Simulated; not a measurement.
Reactions of ClFH$_{6}$Si$_{3}$ (`F[Si]([SiH3])([SiH3])Cl`).

Program: an electronic-structure code. Geometries: PBE0-D4/def2-TZVP. ΔE: electronic, gas phase. CBS: MP2 limit from def2 TZ/QZ plus the TZ coupled-cluster correction, frozen cores. This one scheme is used for every species. Double bonds are as drawn, so ΔE can hold a change between cis and trans. DFT in def2-TZVPP. B3LYP here is the variant with VWN-RPA as its local correlation; programs differ in this. def2 core potentials past Kr. For I, In outer-core shells are correlated without core-valence functions, which leaves a few kJ/mol of doubt a bond. Each species was taken in one conformer, which may not be the lowest.

```csv
reaction,r2SCAN-D4 (kJ/mol),B3LYP-D4 (kJ/mol)
`F[Si]([SiH3])([SiH3])Cl` + H₂O → `O[Si](F)([SiH3])Cl` + SiH₄,-120,-120
`F[Si]([SiH3])([SiH3])Cl` + `C=C[Si](O)(O)[SiH3]` → `C=C[Si](O)([SiH3])[SiH3]` + `O[Si](F)([SiH3])Cl`,-9,-7
`F[Si]([SiH3])([SiH3])Cl` + `N=C1C[SiH2]1` → `[SiH3]/N=C1\C[SiH2]1` + `F[SiH]([SiH3])Cl`,-32,-35
`F[Si]([SiH3])([SiH3])Cl` + `[SiH3]C(Cl)I` → `F[Si]([SiH3])(Cl)Cl` + `[SiH3]C([SiH3])I`,-190,-184
`F[Si]([SiH3])([SiH3])Cl` + `CC(=N)Cl` → `C/C(Cl)=N\[SiH3]` + `F[SiH]([SiH3])Cl`,-27,-32
`F[Si]([SiH3])([SiH3])Cl` + `[OH][InH2]` → `O[Si](F)([SiH3])Cl` + `[SiH3][InH2]`,-105,-105
`F[Si]([SiH3])([SiH3])Cl` + `NC(N)O` → `NC(O)N[SiH3]` + `F[SiH]([SiH3])Cl`,-41,-44
`F[Si]([SiH3])([SiH3])Cl` + NH₃ → `N[Si](F)([SiH3])Cl` + SiH₄,-70,-72
`F[Si]([SiH3])([SiH3])Cl` + `CCB(O)S` → `CCB(S)O[SiH3]` + `F[SiH]([SiH3])Cl`,-79,-86
`F[Si]([SiH3])([SiH3])Cl` + `[F][Al]1[CH2][O]1` → `F[Si](F)([SiH3])Cl` + `[SiH3][Al]1[CH2][O]1`,-9,-3
```

**Question.** Give the CCSD(T)/CBS values in the same order. (Estimate.)

**Answer.** Computed: -118, -7, -36, -195, -32, -104, -48, -73, -88, -5 kJ/mol.

Largest T1 diagnostic: 0.017, for `[SiH3][Al]1[CH2][O]1`.

Wall-clock times of runs on species here (3 to 16 atoms): PBE0-D4/def2-TZVPP single point (25 runs), 0.2 to 4.7 s each on 2 to 4 threads, plus one NVIDIA H100 GPU for 3 of the runs; PBE0-D4/def2-TZVP vibrational analysis (21 runs), 0.8 s to 3.9 min each on 2 to 4 threads, plus one NVIDIA H100 GPU for one of the runs. They ran on various AMD EPYC, Arm Neoverse and Intel Xeon processors (where recorded). Some hosts and some GPUs were shared with other jobs. The program was a development build.
